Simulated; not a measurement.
F4+, 5 electrons, occupied as [He] 2s2 3d1 (not the ground configuration). Calculated with a radial shooting solver on a logarithmic mesh with Libxc functionals: non-relativistic Kohn-Sham, HCTH/407, spin-unpolarised, spherical densities, point nucleus.

Local quantities along the radius. ELF = 1/(1 + alpha^2) is the electron localisation function; alpha = (tau - tau_W)/tau_unif compares the Pauli kinetic energy density with that of the uniform gas; 4 pi r^2 rho is in e/bohr; -r V(r) is the screened charge that the Kohn-Sham potential presents (atomic units); r v_xc is r times the local exchange-correlation potential (hartree bohr).

| r (bohr) | ELF | alpha | 4 pi r^2 rho | -r V(r) | r v_xc |
|---|---|---|---|---|---|
| 0.007788 | 1.000 | 4.033e-06 | 0.3067 | 8.886 | -0.05306 |
| 0.008711 | 1.000 | 5.145e-06 | 0.3773 | 8.874 | -0.06019 |
| 0.009744 | 1.000 | 6.578e-06 | 0.4634 | 8.860 | -0.06807 |
| 0.0109 | 1.000 | 8.432e-06 | 0.5678 | 8.844 | -0.07678 |
| 0.01219 | 1.000 | 0.00001084 | 0.6941 | 8.826 | -0.08638 |
| 0.01374 | 1.000 | 0.00001424 | 0.8581 | 8.805 | -0.09774 |
| 0.01537 | 1.000 | 0.00001844 | 1.043 | 8.782 | -0.1094 |
| 0.0172 | 1.000 | 0.00002397 | 1.262 | 8.757 | -0.1222 |
| 0.01923 | 1.000 | 0.00003130 | 1.522 | 8.729 | -0.1362 |
| 0.02151 | 1.000 | 0.00004110 | 1.828 | 8.697 | -0.1514 |
| 0.02406 | 1.000 | 0.00005426 | 2.185 | 8.662 | -0.1679 |
| 0.02691 | 1.000 | 0.00007210 | 2.597 | 8.622 | -0.1858 |
| 0.0301 | 1.000 | 0.00009651 | 3.068 | 8.579 | -0.2051 |
| 0.03367 | 1.000 | 0.0001302 | 3.601 | 8.530 | -0.2258 |
| 0.03766 | 1.000 | 0.0001773 | 4.194 | 8.476 | -0.2478 |
| 0.04212 | 1.000 | 0.0002439 | 4.843 | 8.416 | -0.2712 |
| 0.04712 | 1.000 | 0.0003392 | 5.540 | 8.351 | -0.2957 |
| 0.0527 | 1.000 | 0.0004780 | 6.272 | 8.279 | -0.3213 |
| 0.05895 | 1.000 | 0.0006832 | 7.016 | 8.201 | -0.3477 |
| 0.06593 | 1.000 | 0.0009923 | 7.746 | 8.117 | -0.3747 |
| 0.07375 | 1.000 | 0.001468 | 8.427 | 8.027 | -0.4018 |
| 0.08315 | 1.000 | 0.002283 | 9.055 | 7.923 | -0.4307 |
| 0.093 | 1.000 | 0.003532 | 9.499 | 7.821 | -0.4567 |
| 0.104 | 1.000 | 0.005608 | 9.760 | 7.713 | -0.4814 |
| 0.1164 | 1.000 | 0.009172 | 9.797 | 7.602 | -0.5037 |
| 0.1301 | 1.000 | 0.01551 | 9.580 | 7.486 | -0.5225 |
| 0.1456 | 0.999 | 0.02722 | 9.099 | 7.365 | -0.5363 |
| 0.1628 | 0.998 | 0.04984 | 8.365 | 7.239 | -0.5423 |
| 0.1821 | 0.991 | 0.09555 | 7.418 | 7.103 | -0.5367 |
| 0.2037 | 0.964 | 0.1923 | 6.328 | 6.953 | -0.5152 |
| 0.2278 | 0.859 | 0.4049 | 5.187 | 6.788 | -0.4763 |
| 0.2548 | 0.565 | 0.8783 | 4.099 | 6.614 | -0.4275 |
| 0.285 | 0.221 | 1.878 | 3.168 | 6.444 | -0.3840 |
| 0.3188 | 0.072 | 3.597 | 2.473 | 6.277 | -0.3460 |
| 0.3566 | 0.034 | 5.294 | 2.060 | 6.045 | -0.2482 |
| 0.3989 | 0.036 | 5.154 | 1.931 | 5.897 | -0.2399 |
| 0.4461 | 0.085 | 3.291 | 2.041 | 5.855 | -0.3445 |
| 0.503 | 0.303 | 1.517 | 2.322 | 5.838 | -0.4898 |
| 0.5626 | 0.673 | 0.6975 | 2.621 | 5.798 | -0.6040 |
| 0.6293 | 0.871 | 0.3852 | 2.843 | 5.684 | -0.6423 |
| 0.7039 | 0.911 | 0.3129 | 2.908 | 5.550 | -0.6563 |
| 0.7873 | 0.879 | 0.3715 | 2.787 | 5.432 | -0.6765 |
| 0.8806 | 0.767 | 0.5511 | 2.499 | 5.308 | -0.6770 |
| 0.985 | 0.548 | 0.9090 | 2.102 | 5.161 | -0.6409 |
| 1.102 | 0.291 | 1.560 | 1.679 | 5.004 | -0.5809 |
| 1.232 | 0.127 | 2.619 | 1.301 | 4.868 | -0.5287 |
| 1.378 | 0.059 | 3.998 | 1.007 | 4.766 | -0.4994 |
| 1.542 | 0.035 | 5.241 | 0.8008 | 4.692 | -0.4873 |
| 1.724 | 0.028 | 5.893 | 0.6595 | 4.646 | -0.4946 |
| 1.929 | 0.027 | 6.059 | 0.5507 | 4.613 | -0.5057 |
| 2.157 | 0.026 | 6.180 | 0.4496 | 4.542 | -0.4703 |
| 2.413 | 0.023 | 6.585 | 0.3474 | 4.444 | -0.3994 |
| 2.699 | 0.018 | 7.471 | 0.2494 | 4.412 | -0.3868 |
| 3.043 | 0.012 | 9.245 | 0.1582 | 4.494 | -0.4812 |
| 3.404 | 0.007 | 12.29 | 0.09180 | 4.565 | -0.5594 |
| 3.807 | 0.003 | 18.09 | 0.04586 | 4.479 | -0.4765 |
| 4.258 | 0.001 | 29.96 | 0.01922 | 4.299 | -0.2980 |
| 4.763 | 0.000 | 56.30 | 0.006670 | 4.144 | -0.1436 |
| 5.327 | 0.000 | 120.9 | 0.001895 | 4.051 | -0.05124 |
| 5.959 | 0.000 | 299.8 | 0.0004340 | 4.009 | -0.008994 |

On this mesh the ELF has minima near r = 0.36 bohr, which separate the shells, and maxima near 0.70 (0.91).

The run behind this took 0.04 s of wall time on one thread (processor not recorded).
